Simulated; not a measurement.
Consider the ligand exchange at a Ge–N bond: `CC[NH][GeH3]` + `BO` → `B[O][GeH3]` + `CCN`.

Calculated with an electronic-structure code (gas phase, PBE0-D4/def2-TZVP geometries, no zero-point term in ΔE). CCSD(T)/CBS adds triple-zeta CCSD(T) − MP2 to the extrapolated MP2 energy (def2 sets, frozen cores). This one scheme is used for every species. DFT in def2-TZVPP. B3LYP here is the variant with VWN-RPA as its local correlation; programs differ in this. For Ge outer-core shells are correlated without core-valence functions, which leaves a few kJ/mol of doubt a bond. Scalar relativity is left out up to krypton. Each species was taken in one conformer, which may not be the lowest.

| level | ΔE (kJ/mol) |
| --- | --- |
| LDA (SPW92) | -17.1 |
| revPBE-D4 | -19.1 |
| B3LYP-D4 | -24.9 |
| r2SCAN | -25.2 |

Task: What does CCSD(T)/CBS give? (Estimate.)

Result: the program gave: -21.0 kJ/mol. The listed levels differ from it by 3.9, 1.9, -3.9, -4.2 kJ/mol.

Largest T1 diagnostic among the species: 0.014.

In def2-TZVPP, CCSD(T) changes the Hartree–Fock value by +11.5 kJ/mol (the triples alone add +1.2 kJ/mol) and MP2 changes it by +13.6 kJ/mol. The D4 term adds +3.7 kJ/mol with B3LYP and +2.2 kJ/mol with PBE0; it sums over pairs of atoms, weighted by their polarisabilities, and B3LYP, whose exchange is more repulsive, gets the larger term. Leaving LDA and LC-ωPBE aside and taking each functional with its dispersion term where it has one, the values, not all of them listed here, spread over 8.9 kJ/mol, from B97M-V to revPBE-D4. LDA lies +5.8 kJ/mol from PBE without D4.

CCSD(T)/CBS has its own doubt, a few kJ/mol and more with outer-core shells, so smaller differences from it don't rank the levels.

Wall times of runs on species here (5 to 13 atoms): revPBE-D4/def2-TZVPP single point (4 runs), 0.55 to 4.8 s each on 2 threads; B3LYP-D4/def2-TZVPP single point (4 runs), 0.85 to 8 s each on 2 threads; B97M-V/def2-TZVPP single point (4 runs), 2.5 to 13 s each on 2 threads; PBE0-D4/def2-TZVP vibrational analysis (4 runs), 13 to 89 s each on 2 threads, plus one NVIDIA H100 GPU for one of the runs. They ran on AMD EPYC 7R13 or Arm Neoverse V1 (where recorded). Some hosts and some GPUs were shared, so the times are rough. The program was a development build.
